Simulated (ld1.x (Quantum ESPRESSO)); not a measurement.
# Pseudopotential generation for Pb (Z = 82): TM, PBE, fully relativistic.

ld1.x (Quantum ESPRESSO) 7.5 was run on this input:

```
&input
   title='Pb', zed=82., rel=2, dft='PBE', iswitch=3,
   config='[Xe] 4f14 5d10 6s2 6p1', rel_dist='average',
   nld=5, rlderiv=1.85, eminld=-4.0, emaxld=5.0, deld=0.02
 /
 &inputp
   pseudotype=2, tm=.true., lloc=2,
   nlcc=.false.,
   file_pseudopw='Pb.UPF', file_wfcaegen='ae.wfc', file_wfcncgen='nc.wfc', file_beta='beta', file_chi='chi'
 /
3
6S  1  0   2.00   0.00  1.70  1.70  0.0
6P  2  1   1.00   0.00  1.15  1.15  0.0
5D  3  2  10.00   0.00  1.10  1.10  0.0
 &test
   configts(1)='5d10 6s2 6p1'
 /
```

Command:

```bash
ld1.x < Pb.in > Pb.out
```

Resulting log (shortened: banner, matrices, multipoles, cross overlaps and the repeated all-electron block are left out):

```
[... start of the log left out ...]
      Generating local pot.: lloc=2, j= 1.50, matching radius rcloc =   1.1000

      Generating local pot.: lloc=2, j= 2.50, matching radius rcloc =   1.1000

     Fully relativistic calculation: |psi|^2

     Wfc 6S LC norm =  0.99989389 SC norm =  0.00010000 missing  0.00000612

     Wfc 6P LC norm =  0.99993299 SC norm =  0.00006609 missing  0.00000092

     Wfc 6P LC norm =  0.99994789 SC norm =  0.00004434 missing  0.00000777

      Wfc   6S  rcut= 1.679  Using Troullier-Martins method

      Wfc   6P  rcut= 1.154  Using Troullier-Martins method

      Wfc   6P  rcut= 1.154  Using Troullier-Martins method

       Warning: n=2, l=1 expected 0 nodes, found 2
       Setting wfc to zero for this iteration
       (This warning will only be printed once per wavefunction)

     ------------------- End of pseudopotential generation -------------------

     Computing logarithmic derivative in   1.84421

       Warning: n=1, l=0 expected 0 nodes, found 1
       Setting wfc to zero for this iteration
       (This warning will only be printed once per wavefunction)

 %%%%%%%%%%%%%%%%%%%%%%%%%%%%%%%%%%%%%%%%%%%%%%%%%%%%%%%%%%%%%%%%%%%%%%%%%%%%%%
     Error in routine run_pseudo (1):
     Errors in PS-KS equation
 %%%%%%%%%%%%%%%%%%%%%%%%%%%%%%%%%%%%%%%%%%%%%%%%%%%%%%%%%%%%%%%%%%%%%%%%%%%%%%

     stopping ...
```

The run stopped because the pseudo-atom solver did not find the valence states with the expected number of nodes, which is the usual sign of a ghost state.

The run took about 1.6 s on one core of a shared server CPU.
